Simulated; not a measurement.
Ideal-gas functions of `C[O][GaH][OH]` at 600 K and 1 bar, from a frequency run at PBE0-D4/def2-TZVP.

Molar mass 118.77 g/mol, point group Cs (symmetry number 1), electronic degeneracy 1, moments of inertia 55.707, 140.529, 193.07 u Å². Harmonic wavenumbers (cm⁻¹, unscaled): 79, 140, 140, 280, 344, 478, 581, 634, 696, 821, 1129, 1180, 1209, 1479, 1496, 1500, 2053, 3010, 3075, 3082, 3915.

Use S(trans) = R[1.5 ln M + 2.5 ln T − 1.1517]; rotational temperatures θ = 24.2544 K / I; S(rot) = R[ln(√π/σ · √(T³/θAθBθC)) + 1.5]; for each mode x = 1.438777 ν̃/T, S = R[x/(eˣ − 1) − ln(1 − e⁻ˣ)] and H = RT x/(eˣ − 1); 1 cm⁻¹ = 0.0119627 kJ/mol; R = 8.31446 J/(mol·K).

Question: By hand: the entropy, in J/(mol·K).

Answer: Translation 183.0. Rotation: θ = 0.4354, 0.1726, 0.1256 K, giving 116.4. Vibration, mode by mode: 22.16, 17.43, 17.43, 11.78, 10.15, 7.62, 6.20, 5.59, 4.96, 3.91, 2.18, 1.98, 1.88, 1.12, 1.08, 1.07, 0.36, 0.05, 0.04, 0.04, 0.01, in all 117.0. Electronic 0.0. Sum 416.4 J/(mol·K).

Question: By hand: H − E and G − E in kJ/mol, counted from the electronic energy.

Answer: Zero-point energy ½ × 27321 × 0.0119627 = 163.4; thermal vibration 34.7; translation, rotation and pV give 4 RT = 20.0. H − E = 218.1 kJ/mol, and G − E = 218.1 − 600 × 416.4/1000 = -31.7 kJ/mol.

Vibration gives 28 % of the entropy, 57.0 J/(mol·K) of it from the modes under 150 cm⁻¹: soft modes count most, and the harmonic formula is weakest for them. The sum counts one conformer and one mirror image; others add a mixing term.

Wall times of runs on this molecule (9 atoms): PBE0-D4/def2-TZVP relaxation, 39 s; PBE0-D4/def2-TZVP vibrational analysis, 2.4 min. They ran on one NVIDIA H100 GPU, with 2 threads of AMD EPYC 7R13. The hosts and some GPUs were shared, and the program was a development build.
